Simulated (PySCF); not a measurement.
C₃F₅, doublet, at a GFN2-xTB geometry.

The PySCF input:
```python
from pyscf import gto, scf, dft

mol = gto.Mole()
mol.atom = '''
    F     2.08823266   -0.84310013    1.48714242
    C     1.34967774   -0.21136558    0.60608940
    F     2.10820213    0.63648515   -0.08184707
    C     0.07347268   -0.39191493    0.43848846
    C    -1.08282283    0.04051778   -0.34952189
    F    -1.28492352    1.36519252   -0.24993221
    F    -2.21267400   -0.55444525    0.03690842
    F    -0.92572232   -0.22895712   -1.65564220
'''
mol.basis = 'sto-3g'
mol.spin = 1
mol.verbose = 4
mol.build()

mf = dft.UKS(mol)
mf.xc = 'b3lyp'
mf.kernel()
```

Problem. Predict the <S^2> from B3LYP/STO-3G (PySCF).

Solution. 0.762

Problem. Predict the HOMO energy from B3LYP/STO-3G.

Solution. -4.37 eV

Problem. What dipole moment does B3LYP/STO-3G give?

Solution. 0.87 D

Problem. What is the computed Mulliken (on the basis functions themselves) charges in atom order (B3LYP/STO-3G)?

Solution. F1 -0.06, C2 0.19, F3 -0.06, C4 -0.09, C5 0.33, F6 -0.11, F7 -0.10, F8 -0.11

These values belong to the state on which the SCF converged, which isn't shown to be the lowest.
